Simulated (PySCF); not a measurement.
Geometry (Å), X unknown:
| atom | x | y | z |
| --- | --- | --- | --- |
| X1 | 0.01 | -0.11 | -0.67 |
| C2 | 1.23 | 0.81 | 1.09 |
| C3 | 0.06 | 1.58 | 0.94 |
| C4 | -1.22 | 0.94 | 1.01 |
| C5 | -1.31 | -0.44 | 1.22 |
| C6 | -0.12 | -1.22 | 1.37 |
| C7 | 1.14 | -0.60 | 1.31 |
| H8 | 2.21 | 1.29 | 1.03 |
| H9 | 0.13 | 2.65 | 0.76 |
| H10 | -2.12 | 1.54 | 0.88 |
| H11 | -2.28 | -0.93 | 1.25 |
| H12 | -0.19 | -2.30 | 1.52 |
| H13 | 2.05 | -1.19 | 1.40 |
| C14 | 1.61 | -0.43 | -1.78 |
| O15 | 2.56 | -0.62 | -2.40 |
| C16 | -0.60 | 1.13 | -2.08 |
| O17 | -0.96 | 1.88 | -2.88 |
| C18 | -0.87 | -1.56 | -1.67 |
| O19 | -1.40 | -2.42 | -2.21 |

Total charge 0, multiplicity 1, PBE0-D3(BJ)/def2-SVP geometry.

GIAO shieldings of the other atoms, PBE0, x2c-TZVPall-2c with free s on X and pcSseg-1 elsewhere, two-component X2C with screened spin–orbit coupling, gas phase (PySCF).

```tsv
atoms	spin-free (ppm)	with spin–orbit (ppm)
O15/O17/O19	-89.3	-88.2
C2/C3/C4/C5/C6/C7	89.4	89.8
C14/C16/C18	-50.4	-44.3
H8/H9/H10/H11/H12/H13	26.12	26.10
```

The difference holds spin–orbit coupling.

What is X, and roughly what is its own shielding with spin–orbit coupling?

Results:

X is molybdenum (Mo); σ = 2049 ppm at X1. The compound is Mo(C6H6)(CO)3 ([O+]#[C-]->[Mo]12345(<-[C-]#[O+])(<-[C-]#[O+])<-[cH]6[cH]->1[cH]->2[cH]->3[cH]->4[cH]->56, C9H6MoO3).

Timing: of two timed runs behind this (inputs of 19 atoms), the shorter took 3.6 min of wall time and the longer 13 min, on one thread of Arm Neoverse V2. The hosts were shared with other jobs, which can slow a run.
